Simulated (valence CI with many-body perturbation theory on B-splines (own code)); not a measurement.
**Questions on Fr XLIX**

Level of theory: configuration interaction combined with many-body perturbation theory (CI+MBPT): three valence electrons over a frozen Dirac-Fock core [Kr], a basis of 7 s, 7 p, 8 d, 6 f, 4 g, 1 h functions for each j, with the one-electron correlation potential Σ1 (screened to all orders), the two-electron term Σ2, the three-electron term Σ3, Breit, model QED; selected single and double excitations, second order for the rest, scaled by the run's own slope (own B-spline code, finite nucleus).

No measured spectrum was set against this ion. As an estimate, large intervals hold to a few tenths of a per cent, small ones and those within an open d or f shell to about a per cent. Only levels of the ground parity were solved; by the run's estimate the other parity begins above the list, which can be wrong where configurations are misplaced.

Levels are named by their leading jj configuration (3d3/2^4 stands for four electrons in 3d with j = 3/2), which in mixed levels can hold well under half, so a name can repeat and another be missing.

Rates and lifetimes use the calculated energies. Strong lines usually hold to 10 to 20 %, long lifetimes can be off by a factor of two.

Question: What is the ground level?

Answer: (4d3/2^3) J=3/2, composition 42 % 4d³ ⁴F + 41 % 4d³ ²D + 12 % 4d³ ²P, g = 0.737.

Question: What is the ionisation energy?

Answer: 2633.6 eV; NIST lists 2631 ± 4 eV (theoretical).

Question: Name the longest-lived excited levels whose lifetime is computed, and their main decay.

Answer: (4d3/2^2 4d5/2) J=9/2 at 44.91 eV lives 4760 s, mostly by E2 to (4d3/2^2 4d5/2) J=5/2.

Question: How well does LS coupling describe the low levels?

Answer: Among the lowest 19 levels the leading LS term, summed over configurations, holds 57 % on average. For single configurations the figures are 57 % in LS and 99 % in jj coupling. Terms mix most in the J = 3/2 level at 42.43 eV, where the leading one holds 38 %.

Cost: the calculation behind this took 28 s of wall time on one thread of Intel Xeon 6975P-C (Granite Rapids). The host was shared with other jobs.
